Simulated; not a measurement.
The same bond dissociation along the group C, Si, Ge.

Computed with an electronic-structure code on PBE0-D4/def2-TZVP structures; ΔE is electronic, products minus reactants. CBS: MP2 limit from def2 TZ/QZ plus the TZ coupled-cluster correction, frozen cores. This one scheme is used for every species. Functionals use def2-TZVPP. No spin–orbit coupling; open shells (•) take unrestricted orbitals. For Ge outer-core shells are correlated without core-valence functions, which leaves a few kJ/mol of doubt a bond. Scalar relativity is left out up to krypton. One conformer a species, not always the lowest.

| reaction | PBE-D4 (kcal/mol) | B97M-V (kcal/mol) | B2PLYP (kcal/mol) | CCSD(T)/CBS(def2) (kcal/mol) |
| --- | --- | --- | --- | --- |
| `BOCF` → `[CH2]F`• + `B[O]`• | 82.7 | 84.7 | 87.4 | 92.9 |
| `BO[SiH2]F` → `F[SiH2]`• + `B[O]`• | 104.6 | 112.1 | 115.2 | 121.3 |
| `B[O][GeH2][F]` → `[F][GeH2]`• + `B[O]`• | 82.7 | 88.7 | 91.5 | 98.3 |

Largest T1 diagnostic: 0.040, for `B[O]`•, so its coupled-cluster energy is less sure.

Wall-clock times of runs on species here (4 to 8 atoms): PBE-D4/def2-TZVPP single point (7 runs), 0.65 to 3.1 s each; PBE0-D4/def2-TZVP vibrational analysis (7 runs), 8 s to 2 min each. They ran on 2 threads of Arm Neoverse V1 (where recorded). Some hosts were shared with other jobs. The program was a development build.
